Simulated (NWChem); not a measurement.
```json
[
 {"": "A", "SMILES": "Br[Te]Br", "formula": "TeBr2", "geometry optimised at": "PBE0/def2-SVP"},
 {"": "B", "SMILES": "C[S][Cd][NH2]", "formula": "CH5CdNS", "geometry optimised at": "PBE-D3(BJ)/def2-SVP"},
 {"": "C", "SMILES": "[Cl][Bi]([Cl])[TeH]", "formula": "BiHTeCl2", "geometry optimised at": "PBE0/def2-SVP"},
 {"": "D", "SMILES": "[SH][In]([SH])[Cl]", "formula": "InH2S2Cl", "geometry optimised at": "PBE0/def2-SVP"}
]
```

Problem. Rank by dipole moment, lowest first, as NWChem gives it at B3LYP/def2-SVP; def2 core potentials past Kr. Flexible species stand in one conformer each, which need not be the lowest.

Solution. B (0.95 D), A (1.65 D), D (2.96 D), C (3.66 D)
